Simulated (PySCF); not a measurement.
**A small calculation by hand: oscillator strength and radiative lifetime**

B(F)2(OH)(NH3) (BF2H4NO), SMILES N.OB(F)F (of its parts, which are bonded in the computed structure), neutral, multiplicity 1.

Geometry: B3LYP-D3(BJ)/def2-SVP. Other conformers were not sampled.

TDA-PBE0/def2-SVPD run with PySCF puts the first singlet state with f over 0.02 at 8.87 eV (vertical), with the transition dipole (0.168, -0.690, 0.000) in atomic units.

**Question.** Find the oscillator strength, the wavelength and the radiative lifetime that this transition would have in vacuum if emission retraced absorption.

**Answer.** 
|μ|² = 0.5043 au, so |μ| = 1.81 D. ΔE = 8.87/27.211 = 0.3260 hartree. f = (2/3) ΔE |μ|² = 0.110 (the program prints 0.110).
λ = 1239.84/8.87 = 140 nm; ν = 71541 cm⁻¹.
Einstein's coefficient A = 0.6670 ν² f s⁻¹ (ν in cm⁻¹) = 3.7e8 s⁻¹, so τ = 1/A = 2.7 ns. This state is S4; the lower singlets have f = 0.010, 0.019, 0.014. The figure is the radiative limit of this one transition; relaxation, internal conversion, crossing to triplets and a medium change what is measured.
